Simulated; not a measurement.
Reaction (ligand exchange at a B–F bond): `CCB(F)Cl` + HBr → `CCB(Cl)Br` + H–F

Program: an electronic-structure code. Geometries: PBE0-D4/def2-TZVP. ΔE: electronic, gas phase. CCSD(T)/CBS adds triple-zeta CCSD(T) − MP2 to the extrapolated MP2 energy (def2 sets, frozen cores). This one scheme is used for every species. Functionals use def2-TZVPP. B3LYP here is the variant with VWN-RPA as its local correlation; programs differ in this. For Br outer-core shells are correlated without core-valence functions, which leaves a few kJ/mol of doubt a bond. Scalar relativity is left out up to krypton. Each species was taken in one conformer, which may not be the lowest.

```csv
level,ΔE (kcal/mol),difference from CCSD(T)/CBS
revPBE-D4,13.7,-0.1
BLYP-D4,16.9,3.1
r2SCAN0-D4,16.4,2.6
ωB97X-V,17.1,3.3
PBE-QIDH,14.7,0.9
revPBE,16.2,2.4
r2SCAN,17.1,3.3
B3LYP,19.4,5.6
MP2/def2-TZVPP,12.7,-1.1
CCSD(T)/def2-TZVPP,15.4,1.6
CCSD(T)/CBS,13.8,0
```

Problem. What do rigid-rotor, harmonic-oscillator terms from PBE0-D4/def2-TZVP frequencies (298.15 K, 1 bar) make of the CCSD(T)/CBS value? (Estimate.)

Solution. The calculation gave: ΔZPE = +0.8 kcal/mol, ΔH = +14.9 kcal/mol, ΔS = -4 J/(mol·K), ΔG = +15.2 kcal/mol. Modes under 50 cm⁻¹ make the entropy rough.

Largest T1 diagnostic among the species: 0.011.

At CCSD(T), def2-SVP lies +6.7 kcal/mol from the extrapolated value and def2-TZVPP +1.6 kcal/mol. The D4 term adds −2.3 kcal/mol with B3LYP and −1.2 kcal/mol with PBE0; it sums over pairs of atoms, weighted by their polarisabilities, and B3LYP, whose exchange is more repulsive, gets the larger term.

CCSD(T)/CBS has its own doubt, a few kJ/mol and more with outer-core shells, so smaller differences from it don't rank the levels.

Wall-clock times of runs on species here (2 to 10 atoms): BLYP-D4/def2-TZVPP single point (4 runs), 0.15 to 2.4 s each; PBE0-D4/def2-TZVPP single point (4 runs), 0.15 to 4 s each; wB97X-V/def2-TZVPP single point (4 runs), 0.4 to 9.5 s each; PBE0-D4/def2-TZVP vibrational analysis (4 runs), 1.2 s to 2.9 min each. They ran on 2 to 4 threads of AMD EPYC 7R13 or Arm Neoverse V2 (where recorded). Some hosts were shared with other jobs. The program was a development build.
